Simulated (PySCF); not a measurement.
C2H9ClOSi2. Atoms are numbered in the order given.

```xyz
15

O     -2.6380     0.1152     0.6595
C     -2.2289     1.3166     0.0619
C     -0.9603     1.0353    -0.7218
Si     0.3493     0.1427     0.3072
Si     2.4909     0.4902    -0.5786
Cl     0.0831    -1.9222     0.2549
H     -3.3627     0.2952     1.2655
H     -3.0093     1.7254    -0.6117
H     -2.0199     2.0976     0.8210
H     -1.1779     0.3987    -1.5959
H     -0.5330     1.9759    -1.1084
H      0.2849     0.5904     1.7307
H      3.5176    -0.2528     0.2131
H      2.5260     0.0065    -1.9938
H      2.8384     1.9479    -0.5709
```

The structure is a stationary point at PBE0-D3(BJ)/def2-SVP. The structure was generated by enumeration; whether it is a known compound was not checked. Other conformers were not sampled.

Calculation: PBE0/def2-TZVP in PySCF.

Atomic charges (e):

```csv
atom,meta-Löwdin,Mulliken,IAO
O1,-0.53,-0.43,-0.56
C2,?,-0.08,-0.03
C3,-0.45,-0.31,-0.56
Si4,?,0.35,0.69
Si5,0.18,0.00,0.27
Cl6,-0.31,-0.25,-0.33
H7,?,0.31,0.36
H8,?,0.10,0.12
H9,?,0.10,0.12
H10,?,0.14,0.16
H11,?,0.13,0.16
H12,-0.09,-0.02,-0.12
H13,-0.06,0.00,-0.09
H14,-0.07,-0.01,-0.10
H15,-0.08,-0.02,-0.11
```

Fill in the missing entries. (Estimate from the structure and the level; the computed values follow.)


- C2, meta-Löwdin: 0.02
- Si4, meta-Löwdin: 0.60
- H7, meta-Löwdin: 0.34
- H8, meta-Löwdin: 0.09
- H9, meta-Löwdin: 0.09
- H10, meta-Löwdin: 0.13
- H11, meta-Löwdin: 0.13

Computed Mayer and Wiberg (Löwdin basis) orders of the bonds:
```
bond     Mayer  Wiberg
-------  -----  ------
O1–C2     1.06    1.60
C2–C3     1.01    1.29
C3–Si4    0.96    1.12
Si4–Si5   0.96    1.11
Si4–Cl6   1.11    1.76
O1–H7     0.89    1.02
C2–H8     0.95    0.88
C2–H9     0.96    0.88
C3–H10    0.93    0.84
C3–H11    0.93    0.83
Si4–H12   0.92    0.90
Si5–H13   0.95    0.96
Si5–H14   0.94    0.96
Si5–H15   0.94    0.96
```
